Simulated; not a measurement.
Two isomers of C2H5BO2: A = `BC(=O)CO`, B = `CBOC=O`.

Calculated with an electronic-structure code (gas phase, PBE0-D4/def2-TZVP geometries, no zero-point term in ΔE). CCSD(T)/CBS adds triple-zeta CCSD(T) − MP2 to the extrapolated MP2 energy (def2 sets, frozen cores). DFT in def2-TZVPP. B3LYP here is the variant with VWN-RPA as its local correlation; programs differ in this. One conformer a species, not always the lowest. Close contacts that the SMILES don't draw, and that count in the energies: O···B 1.73 Å in `BC(=O)CO`.

Problem. Which isomer does CCSD(T)/CBS put lower? Give the gap. (Best estimate.)

Solution. The calculation gave: B, by 57.7 kcal/mol.

Problem. Give E(B) − E(A) in kcal/mol with CCSD/def2-TZVPP, r2SCAN-D4, HF/def2-TZVPP, PBE-D4, B3LYP-D4, MP2/def2-TZVPP, BLYP-D4. (Estimate.)

Solution. Computed: CCSD/def2-TZVPP -58.5, r2SCAN-D4 -58.3, HF/def2-TZVPP -65.4, PBE-D4 -55.0, B3LYP-D4 -59.0, MP2/def2-TZVPP -58.9, BLYP-D4 -57.9. None reverses the order clearly.

Problem. Does the order hold for the free energy at 298.15 K (harmonic terms from PBE0-D4)? (Estimate.)

Solution. The program gave: Yes: G(B) − G(A) = -58.9 kcal/mol, for one conformer each.

Largest T1 diagnostic: 0.015.

Leaving LDA and LC-ωPBE aside and taking each functional with its dispersion term where it has one, the values, not all of them listed here, spread over 6.5 kcal/mol, from BHLYP-D4 to revPBE-D4. LDA lies +2.1 kcal/mol from PBE without D4. In def2-TZVPP, CCSD(T) changes the Hartree–Fock value by +7.8 kcal/mol (the triples alone add +0.8 kcal/mol) and MP2 changes it by +6.5 kcal/mol.

Wall times of runs on species here (10 atoms): revPBE-D4/def2-TZVPP single point (2 runs), 1.7 to 2.9 s each; PBE0-D4/def2-TZVPP single point (2 runs), 2.3 to 3.9 s each; r2SCAN-D4/def2-TZVPP single point (2 runs), 3.6 to 7.5 s each; PBE0-D4/def2-TZVP vibrational analysis (2 runs), 1.9 to 3.2 min each. They ran on 2 threads of Arm Neoverse V1 or Intel Xeon Platinum 8488C. The hosts were shared, and the program was a development build.
